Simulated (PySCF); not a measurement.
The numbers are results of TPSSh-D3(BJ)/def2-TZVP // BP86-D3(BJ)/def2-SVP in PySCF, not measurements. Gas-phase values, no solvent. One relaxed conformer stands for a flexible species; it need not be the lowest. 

Reference species: [Hf(OCH3)4] (neutral, multiplicity 1).

The LUMO is -0.01 eV. The charge on the central atom (Mulliken) is 1.50 e and the mean distance from the central atom to its bonded neighbours is 1.947 Å.

Changed species: [W(=O)(OCH3)4] (M = W, oxo; the reference has M = Hf).

**Question.** What does the change do to the LUMO, charge on the central atom (Mulliken) and mean distance from the central atom to its bonded neighbours?

**Answer.** the LUMO falls by 2.79 eV, to -2.80 eV; the charge on the central atom (Mulliken) stays essentially unchanged; the mean distance from the central atom to its bonded neighbours decreases by 0.064 Å, to 1.883 Å.
